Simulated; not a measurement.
# Ligand exchange: CH6Cl2Si2 + C2H4Ge → CH7ClSi2 + C2H3ClGe

Gas-phase species: CH6Cl2Si2 `Cl[SiH2]C[SiH2]Cl`, singlet; C2H4Ge `C#[C][GeH3]`, singlet; CH7ClSi2 `[SiH3]C[SiH2]Cl`, singlet; C2H3ClGe `C#[C][GeH2][Cl]`, singlet. The partners trade Cl for H: Si–Cl and Ge–H bonds give way to Si–H and Ge–Cl.

Shapes, held fixed at every level: PBE0-D4/def2-TZVP. Flexible molecules stand in one conformer, not always the lowest. Programs: an electronic-structure code. The zero-point and thermal change to 298 K, harmonic and unscaled (PBE0-D4/def2-TZVP), is 0.0 kJ/mol.

(1) Estimate ΔH(298 K) of this reaction.

Answers

(1) The highest level, CCSD(T)/def2-TZVPP, gives ΔH(298 K) = +26.6 kJ/mol; the levels span +21.9 to +33.3. The column of differences is taken from that level and isn't an error. No measured value is set beside it here. Relativity is left out for Ge. Outer-core shells of Ge are correlated, in sets that cover them unevenly.

```csv
level,kind,ΔH(298 K) (kJ/mol),less CCSD(T)/def2-TZVPP
SPW92/def2-TZVPP,LDA,+33.3,+6.7
r2SCAN-D4/def2-TZVPP,meta-GGA,+29.7,+3.1
BHLYP-D4/def2-TZVPP,global hybrid,+26.3,-0.3
r2SCAN0-D4/def2-TZVPP,global hybrid,+29.8,+3.2
wB97M-V/def2-TZVPP,range-separated hybrid,+29.5,+2.9
B2PLYP/def2-TZVPP,double hybrid,+26.6,0.0
CCSD/def2-SVP,coupled cluster or CI,+21.9,-4.7
CCSD(T)/def2-TZVPP,coupled cluster or CI,+26.6,0.0
```

Timing: 36 timed runs behind this (inputs of 7 to 11 atoms) took 0.6 s to 3.5 min of wall time each (median 6.5 s), on 2 to 4 threads (processor not recorded), plus one NVIDIA H100 GPU for 2 of the runs. Some GPUs were shared, and the program was a development build.
